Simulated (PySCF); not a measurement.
# Correlation energy of Rn⁷¹⁺ (radon, charge +71)

[Ne] 3s2 3p3, high-spin 4S determinant. All numbers are calculated (PySCF 2.14, the non-relativistic Hamiltonian (point nucleus), in an uncontracted even-tempered set (16 s from 23 bohr⁻², ratio 2.5; 10 p from 30 bohr⁻², ratio 2.5; 4 d from 110 bohr⁻², ratio 2.7; 4 f from 170 bohr⁻², ratio 2.7)). Frozen: 1s2; 13 electrons correlated; the 17 highest virtual orbitals of each spin left out.

```json
{"level": "CCSD", "correlation energy (mhartree)": "-557.64"}
{"level": "(T)", "correlation energy (mhartree)": "-0.67"}
{"level": "CCSD(T)", "correlation energy (mhartree)": "-558.31"}
```

Diagnostics: T1 = 0.00012, D1 = 0.0004, largest double amplitude 0.021.

A non-relativistic calculation at this Z misses sizeable relativistic shifts. Spin-orbit coupling is strong in this species (close to jj coupling), so the high-spin LS determinant is a model state, not a physical level.

Cost of the coupled-cluster step: roughly 17 core-seconds, for 13 correlated electrons.

At this charge a non-relativistic calculation is a model, useful for the Z dependence of the correlation energy.

Spin-orbit coupling is strong in this species, so the high-spin LS determinant is a model state.
